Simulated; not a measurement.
B(SeMe2)H3 (C₂H₉BSe). The state is a triplet with charge 0. Geometry PBE0-D4/def2-SVP, that of the neutral singlet; atoms count from 1.

```xyz
13

B    -1.1701    1.3928    0.2113
Se    0.7333    0.6073   -0.0069
C     0.4937   -0.5333   -1.5496
C     0.7248   -0.7783    1.3415
H    -0.4241   -1.1210   -1.4160
H     1.3704   -1.1808   -1.6814
H     0.3820    0.1284   -2.4184
H    -0.2094   -1.3490    1.2567
H     1.6037   -1.4257    1.2244
H     0.7584   -0.2728    2.3154
H    -1.2593    2.1401   -0.7510
H    -1.0956    1.9730    1.2837
H    -1.9078    0.4193    0.1905
```

At PBE0-D4/def2-TZVP a singlet of charge 0 lies 5.67 eV below the triplet at the same geometry.

(1) Estimate the Mulliken populations from the PBE0/def2-TZVP orbitals of the program.

(2) Where does the spin sit?

(3) And the Mayer bond orders between bonded heavy atoms (over 0.3)?

Results:

(1) 
```tsv
atom	charge (e)	spin (α − β)
B1	-0.40	0.09
Se2	0.18	1.48
C3	-0.32	0.04
C4	-0.32	0.04
H5	0.13	0.07
H6	0.13	0.03
H7	0.14	0.02
H8	0.13	0.07
H9	0.13	0.03
H10	0.14	0.02
H11	0.01	0.00
H12	0.01	0.00
H13	0.05	0.10
```
Mulliken values and Mayer orders depend strongly on the basis.

(2) Summed by element: B 0.09, Se 1.48, C 0.08, H 0.35, of 2 unpaired in all. Largest on single atoms: Se2 1.48, H13 0.10, B1 0.09.

(3) B1–Se2 0.79 (2.07 Å); Se2–C3 0.54 (1.93 Å); Se2–C4 0.54 (1.93 Å).
